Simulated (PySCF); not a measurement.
Cl₂GaH₄N, neutral, multiplicity 1. Atoms are numbered in the order given.

```xyz
8

Ga     0.5368    -0.1034     0.0000
H      2.0554    -0.4467     0.0000
Cl    -0.3731     0.6923     1.8226
Cl    -0.3731     0.6923    -1.8226
N     -0.5369    -1.9043     0.0000
H     -1.1348    -1.8969     0.8288
H      0.0150    -2.7622     0.0000
H     -1.1348    -1.8969    -0.8288
```
Charge 0, spin multiplicity 1.

The structure is a stationary point at PBE0-D3(BJ)/def2-SVP. The structure was generated by enumeration; whether it is a known compound was not checked.

All values below come from CAM-B3LYP/def2-TZVP (PySCF).

Isolated molecule, no solvent.

The total energy is -2902.73474 hartree, the point group is Cs and the highest occupied level is -9.61 eV. The lowest empty level comes out as 0.44 eV. The orbital gap comes out as 10.05 eV. The dipole moment comes out as 6.07 D, the quadrupole, principal values (traceless, Buckingham form, about the centre of nuclear charge) comes out as -13.02, -3.50, 16.52 D·Å and the mean static polarisability is 60.0 bohr³ (8.90 Å³). The polarisability, principal values is 54.2, 58.3, 67.6 bohr³.
